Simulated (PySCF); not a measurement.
# AlEt2I: computed shieldings and shifts

AlEt2I, C4H10AlI, point group C1.

Geometry:
```json
{"atom": "Al1", "x (Å)": "-0.137", "y (Å)": "-0.288", "z (Å)": "-0.027"}
{"atom": "C2", "x (Å)": "1.819", "y (Å)": "-0.274", "z (Å)": "0.084"}
{"atom": "C3", "x (Å)": "2.504", "y (Å)": "-1.480", "z (Å)": "0.722"}
{"atom": "H4", "x (Å)": "2.110", "y (Å)": "0.663", "z (Å)": "0.595"}
{"atom": "H5", "x (Å)": "2.172", "y (Å)": "-0.138", "z (Å)": "-0.957"}
{"atom": "H6", "x (Å)": "3.603", "y (Å)": "-1.405", "z (Å)": "0.674"}
{"atom": "H7", "x (Å)": "2.232", "y (Å)": "-1.588", "z (Å)": "1.784"}
{"atom": "H8", "x (Å)": "2.216", "y (Å)": "-2.421", "z (Å)": "0.228"}
{"atom": "C9", "x (Å)": "-1.238", "y (Å)": "1.297", "z (Å)": "-0.362"}
{"atom": "C10", "x (Å)": "-2.748", "y (Å)": "1.115", "z (Å)": "-0.496"}
{"atom": "H11", "x (Å)": "-0.819", "y (Å)": "1.775", "z (Å)": "-1.269"}
{"atom": "H12", "x (Å)": "-1.003", "y (Å)": "2.013", "z (Å)": "0.450"}
{"atom": "H13", "x (Å)": "-3.264", "y (Å)": "2.070", "z (Å)": "-0.691"}
{"atom": "H14", "x (Å)": "-3.006", "y (Å)": "0.430", "z (Å)": "-1.318"}
{"atom": "H15", "x (Å)": "-3.189", "y (Å)": "0.685", "z (Å)": "0.417"}
{"atom": "I16", "x (Å)": "-1.288", "y (Å)": "-2.491", "z (Å)": "0.229"}
```

GIAO calculations in PySCF 2.14.0 with density-fitted response routines on the PBE0-D3(BJ)/def2-SVP structure: isolated species, scalar relativity only through the core potential, equivalent atoms averaged; basis pcSseg-1 (pcSseg-2 on Al, def2-TZVP on I).

(1) Give the isotropic shieldings (ppm) with B3LYP, PBE, PBE0.

(2) And the chemical shifts, against references computed in the same way?

(3) Which part of the shielding of Al1 depends on the functional?

Results:

(1) 
```json
{"atoms": "Al1", "environment": "aluminium bonded to 2 C, I", "B3LYP": "248.1", "PBE": "241.9", "PBE0": "262.8"}
{"atoms": "C3/C10", "environment": "carbon bonded to C, 3 H", "B3LYP": "168.1", "PBE": "169.2", "PBE0": "174.0"}
{"atoms": "C2/C9", "environment": "carbon bonded to C, Al, 2 H", "B3LYP": "169.4", "PBE": "168.4", "PBE0": "175.7"}
{"atoms": "H6/H7/H8/H13/H14/H15", "environment": "hydrogen on a carbon bonded to C", "B3LYP": "30.16", "PBE": "29.97", "PBE0": "30.07"}
{"atoms": "H4/H5/H11/H12", "environment": "hydrogen on a carbon bonded to C, Al", "B3LYP": "31.03", "PBE": "30.70", "PBE0": "30.92"}
{"atoms": "HOMO–LUMO gap (eV)", "environment": "–", "B3LYP": "5.80", "PBE": "4.32", "PBE0": "6.21"}
```

(2) 
```json
{"atoms": "Al1", "nucleus, reference": "27Al, [Al(H2O)6]3+", "B3LYP": "323.1", "PBE": "319.0", "PBE0": "313.3"}
{"atoms": "C3/C10", "nucleus, reference": "13C, TMS", "B3LYP": "11.1", "PBE": "10.9", "PBE0": "10.4"}
{"atoms": "C2/C9", "nucleus, reference": "13C, TMS", "B3LYP": "9.8", "PBE": "11.6", "PBE0": "8.7"}
{"atoms": "H6/H7/H8/H13/H14/H15", "nucleus, reference": "1H, TMS", "B3LYP": "1.22", "PBE": "1.23", "PBE0": "1.20"}
{"atoms": "H4/H5/H11/H12", "nucleus, reference": "1H, TMS", "B3LYP": "0.36", "PBE": "0.50", "PBE0": "0.35"}
```

(3) Diamagnetic: B3LYP 798, PBE 799, PBE0 798 ppm; paramagnetic: B3LYP -550, PBE -557, PBE0 -535 ppm. The diamagnetic part, set mainly by inner electrons, hardly moves; the paramagnetic part goes with low-lying magnetically allowed excitations and carries the spread.

I is described by an effective core potential, so it has no shielding of its own here; spin–orbit effects on the atoms bonded to it, which can be large, are absent, and the values of these neighbours are rough.

Run times: 3 timed runs behind this (inputs of 16 atoms) took 87 s to 2.2 min of wall time each, on one thread of Intel Xeon at 2.5 GHz. The hosts were shared with other jobs, which can slow a run.
